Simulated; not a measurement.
The gradient vanishes at this geometry of GeH2Cl.

```xyz
4

Ge    -0.2118     0.0000     0.0000
H     -0.8625     0.0000     1.3768
H     -0.8625     0.0000    -1.3768
Cl     1.9367     0.0000     0.0000
```
Charge 0, spin multiplicity 2.

Task: Is this stationary point a minimum or a saddle point for PBE/def2-TZVP, unrestricted? Give the evidence from the Hessian.

Result: First-order saddle, 820i cm⁻¹. Modes (cm⁻¹): 820i, 426, 516, 770, 2158, 2208. The lowest imaginary mode moves mainly H2, H3. Stepping along it and relaxing lowers the energy by 0.50 eV: the bonds are kept, in a shape that is pyramidal, angles summing to 324° (that point against this one: sorted bond angles differing by up to 18°), and the point group is then Cs (minimum). At the final point <S²> = 0.75.
